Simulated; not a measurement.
`CB(Cl)OC(C)=O` + `[O]=[V]([OH])([OH])[F]` → `C[O][V](=[O])([OH])[F]` + `CC(=O)OBCl`  (substitution at a C–B bond)

Isolated molecules relaxed with PBE0-D4/def2-TZVP; ΔE leaves out vibrations. CCSD(T)/CBS adds triple-zeta CCSD(T) − MP2 to the extrapolated MP2 energy (def2 sets, frozen cores). Functionals use def2-TZVPP. B3LYP here is the variant with VWN-RPA as its local correlation; programs differ in this. For V outer-core shells are correlated without core-valence functions, which leaves a few kJ/mol of doubt a bond. Scalar relativity is left out up to krypton. Each species was taken in one conformer, which may not be the lowest.

**Question.** Is it downhill or uphill in electronic energy at CCSD(T)/CBS, and by how much? (Best estimate.)

**Answer.** The program gave: Uphill: ΔE = +90.0 kJ/mol.

**Question.** What do these levels give: PBE-D4, B3LYP-D4, ωB97M-V, B2PLYP, PBE, B3LYP, SCS-MP2/def2-TZVPP, CCSD/def2-TZVPP, CCSD(T)/def2-TZVPP, HF/def2-QZVPP, HF/CBS(def2), MP2/CBS(def2)? (An estimate is asked.)

**Answer.** The program gave: PBE-D4 89.5, B3LYP-D4 85.3, ωB97M-V 95.0, B2PLYP 82.1, PBE 86.8, B3LYP 81.0, SCS-MP2/def2-TZVPP 82.4, CCSD/def2-TZVPP 89.4, CCSD(T)/def2-TZVPP 87.4, HF/def2-QZVPP 79.9, HF/CBS(def2) 79.8, MP2/CBS(def2) 91.1 kJ/mol.

Largest T1 diagnostic among the species: 0.032, so the coupled-cluster value is less sure than usual.

From PBE to PBE0 (25 % exact exchange), in def2-TZVPP and without D4, ΔE moves by +4.4 kJ/mol. In def2-TZVPP, CCSD(T) changes the Hartree–Fock value by +6.9 kJ/mol (the triples alone add −2.0 kJ/mol) and MP2 changes it by +8.0 kJ/mol.

Wall times of runs on species here (7 to 13 atoms): PBE-D4/def2-TZVPP single point (4 runs), 1.9 to 4.9 s each on 2 to 4 threads, plus one NVIDIA H100 GPU for 2 of the runs; PBE0-D4/def2-TZVP vibrational analysis (3 runs), 84 s to 2.2 min each on 2 to 4 threads, plus one NVIDIA H100 GPU for one of the runs. They ran on AMD EPYC 7R13 or Intel Xeon at 2.6 GHz (where recorded). Some hosts and some GPUs were shared, so the times are rough. The program was a development build.
